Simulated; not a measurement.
Q: These are the eigenvalues of the occupied orbitals of an atom or ion with whole-number occupations (eV). Method: Dirac Kohn-Sham, PBE, spin-unpolarised, spherical densities, point nucleus; computed with a radial shooting solver on a logarithmic mesh with Libxc functionals.

| orbital | eigenvalue |
|---|---|
| 1s1/2 | -102208.2 |
| 2s1/2 | -23495.28 |
| 2p1/2 | -22910.69 |
| 2p3/2 | -20243.84 |
| 3s1/2 | -9502.109 |
| 3p1/2 | -9290.136 |
| 3p3/2 | -8568.659 |

Which element is it, and in what charge state? The configuration may be excited. Open shells, if any, are shared by 2j + 1.

A: Z = 85, astatine, charge +71: At71+ in [Ne] 3s2 3p2. The list shows which subshells hold electrons but not how many an open one holds; the 1s level, -3756.1 hartree, gives Z - s = 86.7 by -(Z - s)^2/2, which with screening and relativity narrows Z to a few neighbours, and the depths of the outer levels then fix element, charge and occupations together.

The run behind this took 0.09 s of wall time on one thread (processor not recorded).
